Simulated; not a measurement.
The numbers below are computed, except where a source is named.
Species: the thorium ion Th2+. Configuration: [Rn] 5f1 6d1 (the NIST ground configuration). Level of theory: Dirac Kohn-Sham, PBEsol, spin-unpolarised, spherical densities, finite nucleus; open shells fill j = l - 1/2 first; Fermi nuclear charge, rms radius 5.7848 fm (a radial shooting solver on a logarithmic mesh with Libxc functionals).

Spin-orbit splittings of the eigenvalues, e(l+1/2) - e(l-1/2), with zeta = 2 splitting/(2l+1) and mean radii in bohr:

2p: occ. 6; splitting (eV) 3431; zeta (eV) 2287; <r> j=l-1/2 0.04747; <r> j=l+1/2 0.05742
3p: occ. 6; splitting (eV) 785.7; zeta (eV) 523.8; <r> j=l-1/2 0.1431; <r> j=l+1/2 0.1610
3d: occ. 10; splitting (eV) 161.3; zeta (eV) 64.53; <r> j=l-1/2 0.1390; <r> j=l+1/2 0.1444
4p: occ. 6; splitting (eV) 202.6; zeta (eV) 135.0; <r> j=l-1/2 0.3304; <r> j=l+1/2 0.3665
4d: occ. 10; splitting (eV) 37.48; zeta (eV) 14.99; <r> j=l-1/2 0.3644; <r> j=l+1/2 0.3754
4f: occ. 14; splitting (eV) 9.555; zeta (eV) 2.730; <r> j=l-1/2 0.3677; <r> j=l+1/2 0.3732
5p: occ. 6; splitting (eV) 46.42; zeta (eV) 30.95; <r> j=l-1/2 0.7292; <r> j=l+1/2 0.8090
5d: occ. 10; splitting (eV) 6.790; zeta (eV) 2.716; <r> j=l-1/2 0.9171; <r> j=l+1/2 0.9461
5f: occ. 1; splitting (eV) 0.5971; zeta (eV) 0.1706; <r> j=l-1/2 1.640; <r> j=l+1/2 1.688
6p: occ. 6; splitting (eV) 7.529; zeta (eV) 5.019; <r> j=l-1/2 1.741; <r> j=l+1/2 1.966
6d: occ. 1; splitting (eV) 0.6021; zeta (eV) 0.2408; <r> j=l-1/2 2.809; <r> j=l+1/2 2.910

The calculation behind this took 0.17 s (wall time) on one thread (processor not recorded).
